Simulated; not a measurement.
Molecule: BeHCl, charge 0, multiplicity 1. SMILES: [Cl][BeH]
Geometry: optimised at B3LYP-D3(BJ)/def2-TZVP.

Wanted: vertical triplet-singlet gap, E(triplet) - E(singlet), in eV. Conventions: dispersion terms only where a functional's name holds one; spin-orbit terms left out; open shells spin-unrestricted; non-relativistic; each state is the SCF solution reached for its charge and spin. First-principles rows: single points at B3LYP-D3(BJ) geometries. Levels can end on unlike triplets.

| species | coefficient | E at B3LYP/STO-3G, Eh | E at PBE0/def2-TZVPD, Eh |
|---|---|---|---|
| charge 0, triplet | +1 | -470.12780 | -475.18742 |
| charge 0, singlet | -1 | -470.40507 | -475.43414 |

 1 Eh = 27.2114 eV.

### Question
Work the quantity out at each level.

### Answer

- B3LYP/STO-3G: the sum of coefficient times E is 0.27727 Eh, or 7.545 eV. Result: 7.54 eV.
- PBE0/def2-TZVPD: the sum of coefficient times E is 0.24672 Eh, or 6.714 eV. Result: 6.71 eV.
